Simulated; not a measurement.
Program: an electronic-structure code.

The input (input.yaml):

```yaml
crystal:
  periodic: [false, false, false]
  atoms:
    - { symbol: Sn, position_ang: [-0.371454, -0.456489, -0.383679] }
    - { symbol: O, position_ang: [-0.158593, 0.387513, 1.427452] }
    - { symbol: H, position_ang: [0.207416, -0.255146, 2.066777] }
    - { symbol: Cl, position_ang: [1.757979, -1.239307, -1.088074] }
    - { symbol: H, position_ang: [-0.853686, 0.852273, -1.384509] }
    - { symbol: H, position_ang: [-1.392022, -1.846231, -0.289046] }
    - { symbol: H, position_ang: [1.4075, 2.842326, 2.632756] }
    - { symbol: H, position_ang: [1.01016, 2.27366, 2.294022] }
basis:
  gaussian: { orbitals: def2-SVP }
hamiltonian:
  xc: pbe
neb:
  order_check: false
  images: 7
  f_tol: 0.03
  max_iterations: 8
  max_displacement: 0.5
  optimiser: lbfgs
  final_atoms:
    - { symbol: Sn, position_ang: [0.59073189, -0.15205918, -0.08875022] }
    - { symbol: O, position_ang: [-0.6989819, 0.84701548, 2.13971435] }
    - { symbol: H, position_ang: [-1.22638585, 1.62200994, 1.86760664] }
    - { symbol: Cl, position_ang: [1.72539593, -0.94927321, -2.05795827] }
    - { symbol: H, position_ang: [-0.62480743, 0.88080419, -0.74296534] }
    - { symbol: H, position_ang: [0.02442743, -1.5908406, 0.65849281] }
    - { symbol: H, position_ang: [1.85056354, 0.67272107, 0.75645722] }
    - { symbol: H, position_ang: [-0.03364362, 1.22822131, 2.74310182] }
  initial_path:
    images:
      - { positions_ang: [[-0.371454, -0.456489, -0.383679], [-0.158593, 0.387513, 1.427452], [0.207416, -0.255146, 2.066777], [1.757979, -1.239307, -1.088074], [-0.853686, 0.852273, -1.384509], [-1.392022, -1.846231, -0.289046], [1.4075, 2.842326, 2.632756], [1.01016, 2.27366, 2.294022]] }
      - { positions_ang: [[-0.28654269, -0.35579964, -0.27778093], [-0.11595979, 0.33750035, 1.65480658], [-0.07109943, -0.19111044, 2.2283228], [1.87369732, -0.99986123, -1.01258774], [-0.83350138, 0.97592198, -1.20731476], [-1.28106584, -1.75254131, -0.31089746], [1.342529, 2.51848585, 2.09864698], [0.97924281, 2.02600344, 2.10250352]] }
      - { positions_ang: [[-0.20163138, -0.25511028, -0.17188285], [-0.07332659, 0.28748769, 1.88216116], [-0.34961486, -0.12707488, 2.38986861], [1.98941565, -0.76041546, -0.93710149], [-0.81331676, 1.09957096, -1.03012052], [-1.17010968, -1.65885163, -0.33274892], [1.27755799, 2.19464569, 1.56453797], [0.94832562, 1.77834689, 1.91098505]] }
      - { positions_ang: [[-0.11672007, -0.15442092, -0.06598478], [-0.03069338, 0.23747504, 2.10951574], [-0.62813028, -0.06303932, 2.55141441], [2.10513397, -0.52096968, -0.86161523], [-0.79313214, 1.22321995, -0.85292628], [-1.05915351, -1.56516194, -0.35460038], [1.21258699, 1.87080554, 1.03042895], [0.91740843, 1.53069033, 1.71946657]] }
      - { positions_ang: [[-0.03180876, -0.05373156, 0.0399133], [0.01193983, 0.18746239, 2.33687032], [-0.90664571, 0.00099624, 2.71296021], [2.22085229, -0.28152391, -0.78612897], [-0.77294752, 1.34686893, -0.67573204], [-0.94819735, -1.47147225, -0.37645184], [1.14761598, 1.54696539, 0.49631993], [0.88649124, 1.28303378, 1.52794809]] }
      - { positions_ang: [[0.1238264, -0.07831346, 0.00774742], [-0.1657906, 0.35235066, 2.28758132], [-0.98658074, 0.40624967, 2.50162182], [2.0969882, -0.44846124, -1.1040863], [-0.7359125, 1.23035274, -0.69254037], [-0.70504115, -1.50131434, -0.11771567], [1.32335287, 1.32840431, 0.56135425], [0.65645753, 1.26933066, 1.83173653]] }
      - { positions_ang: [[0.27946156, -0.10289537, -0.02441846], [-0.34352104, 0.51723893, 2.23829233], [-1.06651578, 0.81150309, 2.29028342], [1.97312411, -0.61539856, -1.42204362], [-0.69887747, 1.11383656, -0.70934869], [-0.46188496, -1.53115643, 0.14102049], [1.49908976, 1.10984323, 0.62638857], [0.42642381, 1.25562754, 2.13552496]] }
      - { positions_ang: [[0.43509673, -0.12747727, -0.05658434], [-0.52125147, 0.68212721, 2.18900334], [-1.14645081, 1.21675652, 2.07894503], [1.84926002, -0.78233589, -1.74000094], [-0.66184245, 0.99732038, -0.72615702], [-0.21872876, -1.56099851, 0.39975665], [1.67482665, 0.89128215, 0.69142289], [0.1963901, 1.24192442, 2.43931339]] }
      - { positions_ang: [[0.59073189, -0.15205918, -0.08875022], [-0.6989819, 0.84701548, 2.13971435], [-1.22638585, 1.62200994, 1.86760664], [1.72539593, -0.94927321, -2.05795827], [-0.62480743, 0.88080419, -0.74296534], [0.02442743, -1.5908406, 0.65849281], [1.85056354, 0.67272107, 0.75645722], [-0.03364362, 1.22822131, 2.74310182]] }
  n_images: 5
```

Launched with:

```bash
$ dft run input.yaml --threads 1 --pin off --max-ram 2048MiB --backend cpu --events-out ev --progress --plain --runs-dir out
```

What happens when this is run?

The input was rejected before any iteration.

```
Error: YAML parse error: error: line 43 column 3: unknown field `n_images`, expected one of images, spring, climbing, order_check, relax_end_points, f_tol, exx_force_gate, max_iterations, max_displacement, density_extrapolation, optimiser, initial_path, freeze_fraction, magnetization_jump, magnetization_bend, levels_near_fermi, parallel_images, constraints, final_atoms
  --> <input>:43:3
   |
41 |       - { positions_ang: [[0.43509673, -0.12747727, -0.05658434], […
42 |       - { positions_ang: [[0.59073189, -0.15205918, -0.08875022], […
43 |   n_images: 5
   |   ^ unknown field `n_images`, expected one of images, spring, climbing, order_check, relax_end_points, f_tol, exx_force_gate, max_iterations, max_displacement, density_extrapolation, optimiser, initial_path, freeze_fraction, magnetization_jump, magnetization_bend, levels_near_fermi, parallel_images, constraints, final_atoms
```

The PBE/def2-SVP path search behind this (8 atoms in its input) lasted 0.03 s of wall time on one thread of Arm Neoverse V1. The host was shared with other jobs. The program was a development build.
